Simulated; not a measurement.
Values are calculated unless marked as measured or tabulated.
All-electron atom: Np II in [Rn] 5f4 6d1 7s1.

Level of theory: scalar-relativistic Kohn-Sham, PBE, spin-polarised, spherical densities, point nucleus; open shells are filled with parallel spins first (spin-orbit coupling, left out, can overturn this in heavy ions) (a radial shooting solver on a logarithmic mesh with Libxc functionals).

Energy parts (hartree):
part                       energy
total                 -28767.1957
kinetic                34041.2273
electron-nucleus      -72990.2564
Hartree                10662.9809
exchange-correlation    -481.1475

Orbitals (lengths in bohr, moments of r in powers of bohr; <r^-3> diverges for s and p1/2):
orbital,occ.,eigenvalue (hartree),<r^2>,<1/r>,<r^-3>
1s up,1,-4381.845,0.0002532,125.5,-
1s down,1,-4381.845,0.0002532,125.5,-
2s up,1,-822.8857,0.003780,29.57,-
2s down,1,-822.8848,0.003780,29.57,-
2p up,3,-680.5093,0.003405,24.49,49780
2p down,3,-680.5085,0.003405,24.49,49780
3s up,1,-208.7049,0.02422,10.88,-
3s down,1,-208.6909,0.02422,10.88,-
3p up,3,-169.3141,0.02611,9.458,12130
3p down,3,-169.2995,0.02611,9.458,12130
3d up,5,-135.8543,0.02177,8.764,1333
3d down,5,-135.8427,0.02176,8.764,1333
4s up,1,-53.73045,0.1116,4.750,-
4s down,1,-53.72082,0.1116,4.750,-
4p up,3,-40.87661,0.1308,4.163,3207
4p down,3,-40.86857,0.1307,4.163,3206
4d up,5,-28.18314,0.1425,3.760,322.0
4d down,5,-28.17429,0.1425,3.760,321.9
4f up,7,-14.80252,0.1411,3.418,72.27
4f down,7,-14.78863,0.1410,3.418,72.27
5s up,1,-12.21666,0.4765,2.146,-
5s down,1,-12.16942,0.4749,2.151,-
5p up,3,-8.23202,0.6081,1.847,765.0
5p down,3,-8.16896,0.6053,1.852,770.5
5d up,5,-4.09826,0.8448,1.534,62.78
5d down,5,-4.01840,0.8402,1.540,63.41
5f up,4,-0.41461,2.395,0.9648,6.214
5f down,0,-0.32406,2.475,0.9592,6.182
6s up,1,-2.09508,2.298,0.9199,-
6s down,1,-2.00317,2.312,0.9162,-
6p up,3,-1.13690,3.541,0.7281,123.6
6p down,3,-1.05491,3.578,0.7233,121.2
6d up,1,-0.31307,9.551,0.4439,4.625
6d down,0,-0.24536,9.912,0.4360,4.394
7s up,1,-0.36674,14.80,0.3445,-
7s down,0,-0.30381,15.10,0.3405,-

The highest occupied level is 6d up at -8.519 eV. The configuration is held as typed, so some empty levels lie below it. The density falls to 0.001 e/bohr^3 at r = 4.70 bohr. Summed over all electrons, <r^2> = 77.78 bohr^2, which gives a Langevin (diamagnetic) susceptibility term of -61.6 x 10^-6 cm^3/mol. Spin moment in Bohr magnetons: 6.

The calculation behind this took 0.44 s on one thread (processor not recorded).
